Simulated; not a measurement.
Reactions of BFH7NSi2 (`N[SiH]([SiH3])BF`).

Program: an electronic-structure code. Geometries: PBE0-D4/def2-TZVP. ΔE: electronic, gas phase. CBS: MP2 limit from def2 TZ/QZ plus the TZ coupled-cluster correction, frozen cores. This one scheme is used for every species, atoms too. Functionals use def2-TZVPP. B3LYP here is the variant with VWN-RPA as its local correlation; programs differ in this. Open shells (•) are unrestricted, without spin–orbit coupling. Spin–orbit coupling would lower the free atoms: a little for B, F, Si. Elements past krypton have def2 core potentials. For Se, Sn outer-core shells are correlated without core-valence functions, so the limit isn't a true one: a few kJ/mol of doubt a bond, and 10 to 20 or more in all where bonds break to atoms. Scalar relativity is left out up to krypton. One conformer a species, not always the lowest.

| reaction | B3LYP-D4 (kcal/mol) | PBE0-D4 (kcal/mol) | CCSD(T)/CBS(def2) (kcal/mol) |
| --- | --- | --- | --- |
| `N[SiH]([SiH3])BF` + `C=CCC` → `CC/C=C/[SiH3]` + `N[SiH2]BF` | 0.8 | 2.6 | 0.1 |
| `N[SiH]([SiH3])BF` + `OC(O)=[Se]` → `OC(=[Se])O[SiH3]` + `N[SiH2]BF` | -18.3 | -14.4 | -19.6 |
| `N[SiH]([SiH3])BF` + `[AlH2][SiH3]` → `[AlH2][SiH2][SiH3]` + `N[SiH2]BF` | -1.4 | -1.7 | -2.2 |
| `N[SiH]([SiH3])BF` → `N[SiH2]BF` + `[SiH2]` | 56.8 | 62.5 | 57.1 |
| `N[SiH]([SiH3])BF` + HCl → `N[SiH]([SiH3])Cl` + `BF` | -33.0 | -31.3 | -33.4 |
| `N[SiH]([SiH3])BF` + `CNC(N)O` → `NC(O)N[SiH3]` + `C[SiH](N)BF` | -25.4 | -22.8 | -26.5 |
| `N[SiH]([SiH3])BF` + `Cl[SiH2][SnH3]` → `FB[SiH2]Cl` + `N[SiH]([SiH3])[SnH3]` | 0.0 | 0.2 | -0.3 |
| `N[SiH]([SiH3])BF` → B• + F• + 7 H• + N• + 2 Si• | 955.7 | 947.6 | 952.3 |
| `N[SiH]([SiH3])BF` + `CCCCO` → `CC[SiH](N)[SiH3]` + `OCCBF` | -16.9 | -16.1 | -16.8 |
| `N[SiH]([SiH3])BF` + ethanol → `CCOBF` + `N[SiH2][SiH3]` | -43.8 | -41.6 | -43.5 |

Largest T1 diagnostic: 0.016, for `OC(=[Se])O[SiH3]`.

Wall times of runs on species here (2 to 16 atoms): PBE0-D4/def2-TZVPP single point (24 runs), 0.2 to 8 s each on 2 to 4 threads, plus one NVIDIA H100 GPU for one of the runs; PBE0-D4/def2-TZVP vibrational analysis (17 runs), 0.9 s to 3.7 min each on 2 to 4 threads, plus one NVIDIA H100 GPU for one of the runs. They ran on various AMD EPYC, Arm Neoverse and Intel Xeon processors (where recorded). Some hosts and some GPUs were shared with other jobs. The program was a development build.
